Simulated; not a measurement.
The numbers below are computed, except where a source is named.
Q: All-electron atom: Sg4+ in [Xe] 4f14 5d10 5f14 6s1.5 6p6 6d2 6f0.5 (fractional occupations, a model configuration). Code: a radial shooting solver on a logarithmic mesh with Libxc functionals. Model: Dirac Kohn-Sham, XLYP, spin-unpolarised, spherical densities, finite nucleus; open shells fill j = l - 1/2 first; Fermi nuclear charge, rms radius 5.97 fm (estimated from 0.836 A^(1/3) + 0.57 fm).

Spin-orbit splittings of the eigenvalues, e(l+1/2) - e(l-1/2), with zeta = 2 splitting/(2l+1) and mean radii in bohr:

shell  occ.  splitting (eV)  zeta (eV)  <r> j=l-1/2  <r> j=l+1/2
2p        6            7973       5316      0.03522      0.04757
3p        6               ?          ?       0.1092       0.1313
3d       10           347.0      138.8       0.1122       0.1184
4p        6           529.9      353.3       0.2488       0.2898
4d       10           90.32      36.13       0.2820       0.2933
4f       14           25.92      7.405       0.2738       0.2791
5p        6           144.6      96.39       0.5179       0.6016
5d       10           21.02      8.408       0.6466       0.6735
5f       14           3.757      1.074       0.8437       0.8657
6p        6           26.26      17.51        1.167        1.399
6d        2           2.239     0.8955        1.808        1.894
6f      0.5          0.1475    0.04213        3.435        3.476

Estimate the 3p splitting.

A: 1903 eV (zeta = 1269 eV).

Cost: the calculation behind this took 0.3 s of wall time on one thread (processor not recorded).
